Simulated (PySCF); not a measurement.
Two species compared at the same levels of theory.

First species: 2,1,3-benzoselenadiazole, C₆H₄N₂Se.
InChI=1S/C6H4N2Se/c1-2-4-6-5(3-1)7-9-8-6/h1-4H

Second species: WCp(SiH3)(CO)3, C8H8O3SiW (singlet state).
Structure used (PBE0-D3(BJ)/def2-SVP), in Å, numbered top down from 1:
```xyz
21
C8H8O3SiW angstrom
W     -0.420    0.003   -0.336
C     -1.357   -0.666    1.699
C     -1.296    0.765    1.690
C      0.074    1.144    1.671
C      0.860   -0.045    1.669
C     -0.025   -1.160    1.689
H     -2.261   -1.270    1.740
H     -2.146    1.444    1.726
H      0.462    2.161    1.668
H      1.948   -0.092    1.685
H      0.272   -2.208    1.699
Si     1.974   -0.033   -1.379
H      2.718   -1.260   -0.937
H      2.764    1.145   -0.888
H      2.022   -0.005   -2.873
C     -0.156    1.580   -1.512
O      0.001    2.536   -2.138
C     -2.164    0.036   -1.306
O     -3.185    0.060   -1.834
C     -0.202   -1.581   -1.517
O     -0.070   -2.537   -2.147
```

Levels: B3LYP/def2-SVPD for HOMO energy, LUMO energy, HOMO–LUMO gap and static isotropic polarisability; TDDFT B3LYP/def2-SVPD for lowest singlet excitation; TDA B3LYP/def2-SVPD for lowest triplet excitation (Tamm–Dancoff). Geometries: PBE0-D3(BJ)/def2-SVP. Each structure is a single optimised conformer of the isolated species (atoms past krypton carry core potentials, spin–orbit coupling is left out). Electronic properties by PySCF.

```
                                property  column X  column Y
                             HOMO energy  -6.46 eV  -6.81 eV
                             LUMO energy  -1.60 eV  -2.78 eV
                           HOMO–LUMO gap   4.86 eV   4.03 eV
               lowest singlet excitation   3.79 eV   3.56 eV
lowest triplet excitation (Tamm–Dancoff)   3.31 eV   2.36 eV
         static isotropic polarisability  167.1 au  110.4 au
```

Q: Which column belongs to which species?

A: Column X is the second species and column Y the first. The first has 13 atoms and 88 electrons, the second 21 and 168.

Q: How does each property change from the first species to the second?

A: HOMO energy +0.35 eV; LUMO energy +1.18 eV; HOMO–LUMO gap +0.83 eV; lowest singlet excitation +0.23 eV; lowest triplet excitation (Tamm–Dancoff) +0.95 eV; static isotropic polarisability +56.7 au.

On the first: The polarisability is 16.36 Å³ as a volume (1 au = 0.148185 Å³), or 1.25 au for each of the 88 electrons. No computed singlet falls in the visible range (750 to 380 nm, 1.65 to 3.26 eV); S1 lies 0.30 eV above its blue end. Relativistic effects, spin–orbit coupling among them, are left out although an element past zinc is present.

On the second: No computed singlet falls in the visible range (750 to 380 nm, 1.65 to 3.26 eV); S1 lies 0.53 eV above its blue end. The vertical singlet–triplet gap S1 − T1 is 0.48 eV (TDDFT singlet less Tamm–Dancoff triplet; S1: HOMO−1→LUMO, weight 0.98; T1: HOMO→LUMO+1, weight 0.97). Atoms past krypton carry effective core potentials; spin–orbit coupling is left out.

Of two timed runs behind this (TDDFT B3LYP/def2-SVPD; inputs of 13 to 21 atoms), the shorter took 71 s of wall time and the longer 2.9 min, on 1 to 2 threads of AMD EPYC 9R45 (where recorded). Some hosts were shared with other jobs, which can slow a run.
